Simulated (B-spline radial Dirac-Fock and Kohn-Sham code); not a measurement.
**Compton profile of Fm⁸⁰⁺**

System: the Fm⁸⁰⁺ ion, configuration [Ar] 3d2.

Input file task.json (cfg lists n, l and occupation; rrms is the nuclear radius in fm):

```json
{"items": [{
  "Z": 100,
  "q": 80,
  "cfg": [[1, 0, 2], [2, 0, 2], [2, 1, 6], [3, 0, 2], [3, 1, 6], [3, 2, 2]],
  "A": 257,
  "rrms": 5.8852,
  "do": ["scatter"],
  "s": [0.0, 0.05, 0.1, 0.15, 0.2, 0.25, 0.3, 0.35, 0.4, 0.45, 0.5, 0.6, 0.7, 0.8, 0.9, 1.0, 1.1, 1.2, 1.4, 1.6, 1.8, 2.0, 2.5, 3.0, 3.5, 4.0, 5.0, 6.0],
  "pz": [0, 0.1, 0.15, 0.21, 0.31, 0.46, 0.68, 0.99, 1.4, 2.1, 3.1, 4.6, 6.7, 9.8, 14.0, 21.0, 31.0, 45.0, 66.0, 97.0, 140.0],
  "hv_scatter": [2000, 10000, 17479.3, 30000, 50000, 200000, 500000, 1000000]
}]}
```

Command: `python xray_run.py task.json out`

Model: the impulse approximation on configuration-average Dirac-Fock orbitals. Program: a radial finite-basis atomic code. pz is in atomic units of momentum; subshell profiles are per electron, for a selection of subshells; open shells are spread over both j values by their weights.

| pz | J total | J 1s1/2 | J 3p3/2 | J 3d3/2 | J 3d5/2 |
| --- | --- | --- | --- | --- | --- |
| 6.7 | 0.3998 | 0.00640 | 0.0292 | 0.0200 | 0.0207 |
| 9.8 | 0.3432 | 0.00633 | 0.0243 | 0.0196 | 0.0203 |
| 14 | 0.2583 | 0.00620 | 0.0149 | 0.0179 | 0.0183 |
| 21 | 0.1543 | 0.00589 | 0.00408 | 0.0120 | 0.0118 |
| 31 | 0.08683 | 0.00531 | 0.00164 | 0.00453 | 0.00413 |
| 45 | 0.04344 | 0.00437 | 0.00127 | 0.000892 | 0.000728 |
| 66 | 0.01730 | 0.00302 | 0.000388 | 9.10e-05 | 6.33e-05 |
| 97 | 0.006313 | 0.00163 | 5.97e-05 | 6.26e-06 | 3.45e-06 |
| 140 | 0.002250 | 0.000709 | 7.23e-06 | < 1e-6 | < 1e-6 |

Q: What is the peak value J(0), and which subshell contributes most to it?

A: J(0) = 0.4540. The 3p3/2 subshell gives the largest part, 28 %.

Mean momentum ⟨p⟩ by subshell (a.u.): 1s1/2 132, 2s1/2 47.2, 2p1/2 60.6, 2p3/2 46.1, 3s1/2 24.5, 3p1/2 28.8, 3p3/2 24.6, 3d3/2 29.2, 3d5/2 28.1.

Values without a named source are computed, but for edge energies of neutral atoms, which are taken from tables.
